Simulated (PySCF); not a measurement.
A series of derivatives of C=C[SiH2]C(=C)O[SiH3]

Parent skeleton `[CH2:1]=[CH:2][SiH2:3][C:4](=[CH2:5])[O:6][SiH3:7]`; one hydrogen on atom 3 is replaced by X. Hydrogens on one atom are averaged.

Level of theory: GIAO PBE0/pcSseg-1 shieldings, geometry from GFN2-xTB, in PySCF 2.14 (isolated molecule, no relativistic terms, fast rotation and ring inversion assumed for equivalent nuclei, one computed conformer).

δ = σ(ref) − σ, references computed at the same level: TMS for ¹³C (186.93 ppm), ²⁹Si (349.16 ppm), ¹H (31.72 ppm); ¹⁷O (336.08 ppm) against H2O.

Parent (X = H): C1 145.4, C2 139.4, Si3 -50.8, C4 169.6, C5 108.5, O6 106.4, Si7 -46.6, H(C1) 6.42, H(C2) 6.52 ppm. Effects are Δδ = δ(X) − δ(H), positive for deshielding.

Task: Give Δδ (ppm) for X = propynyl, NHCH3, CONH2, Cl, OH, CH2Cl, vinyl, F, CHF2.

Result: 
```csv
X,SMILES,C1,C2,Si3,C4,C5,O6,Si7,H(C1),H(C2)
propynyl,C=C[Si@H](C#CC)C(=C)O[SiH3],-1.7,+2.5,-4.6,+0.4,-1.2,-0.2,-0.6,-0.09,-0.06
NHCH3,C=C[Si@H](NC)C(=C)O[SiH3],+0.6,+7.0,+19.5,+0.1,-1.9,-7.4,+0.4,+0.05,-0.04
CONH2,C=C[Si@@H](C(=C)O[SiH3])C(N)=O,-1.6,+0.2,+4.3,-1.2,+3.1,-4.7,+2.6,-0.05,+0.03
Cl,C=C[Si@H](Cl)C(=C)O[SiH3],-0.5,+3.0,+26.0,-0.7,-0.3,-9.9,+2.4,+0.02,-0.16
OH,C=C[Si@@H](O)C(=C)O[SiH3],-3.8,+4.5,+18.5,+0.4,-3.5,-7.1,+2.5,+0.02,-0.37
CH2Cl,C=C[Si@@H](CCl)C(=C)O[SiH3],-1.1,-0.9,+22.7,-1.6,+1.1,+0.3,+0.8,+0.00,+0.22
vinyl,C=C[SiH](C=C)C(=C)O[SiH3],-1.1,+2.0,+20.2,+1.4,-1.8,-1.8,+0.5,-0.04,+0.06
F,C=C[Si@H](F)C(=C)O[SiH3],-0.5,+2.5,+31.7,-1.2,-0.2,-11.2,+1.6,+0.07,+0.04
CHF2,C=C[Si@@H](C(=C)O[SiH3])C(F)F,+0.9,-2.6,+7.6,-0.7,+0.0,+0.9,+2.3,+0.25,+0.00
```

Task: Which position responds most, and to which substituents?

Result: Si3: from -4.6 ppm with propynyl to +31.7 ppm with F.

Experimental scales use liquid or dissolved standards, which lie at an offset from isolated H2O (liquid H2O: subtract about 36 ppm).

Cost: 10 timed runs behind this (PBE0/pcSseg-1 NMR shielding; inputs of 17 to 22 atoms) took 20 to 84 s of wall time each (median 57 s), on one thread of various Arm Neoverse and Intel Xeon processors. The hosts were shared with other jobs.
